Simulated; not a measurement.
Isolated molecules relaxed with PBE0-D4/def2-TZVP; ΔE leaves out vibrations. CCSD(T)/CBS adds triple-zeta CCSD(T) − MP2 to the extrapolated MP2 energy (def2 sets, frozen cores). For Ga outer-core shells are correlated without core-valence functions, which leaves a few kJ/mol of doubt a bond. Scalar relativity is left out up to krypton. Each species was taken in one conformer, which may not be the lowest.

Consider the ligand exchange at a Ga–S bond: `[SiH3][SiH2][S][GaH2]` + `NC[SiH3]` → `[SiH3]C[NH][GaH2]` + `[SiH3][SiH2]S`.

```csv
level,ΔE (kJ/mol)
CCSD(T)/def2-SVP,38.4
CCSD(T)/def2-TZVPP,46.0
```

Q: What does CCSD(T)/CBS give? (An estimate is asked.)

A: Computed: +49.3 kJ/mol. The listed levels differ from it by -10.9, -3.3 kJ/mol.

Largest T1 diagnostic among the species: 0.015.

From BLYP to BHLYP (50 % exact exchange), in def2-TZVPP and without D4, ΔE moves by +10.6 kJ/mol. Leaving LDA and LC-ωPBE aside and taking each functional with its dispersion term where it has one, the values, not all of them listed here, spread over 12.6 kJ/mol, from BLYP-D4 to HSE06-D4. LDA lies −4.2 kJ/mol from PBE without D4.

CCSD(T)/CBS has its own doubt, a few kJ/mol and more with outer-core shells, so smaller differences from it don't rank the levels.

Wall times of runs on species here (9 to 12 atoms): BLYP-D4/def2-TZVPP single point (4 runs), 0.95 to 2.4 s each; PBE0-D4/def2-TZVP vibrational analysis (4 runs), 70 s to 2.4 min each. They ran on 2 to 4 threads of various AMD EPYC and Arm Neoverse processors. The hosts were shared, and the program was a development build.
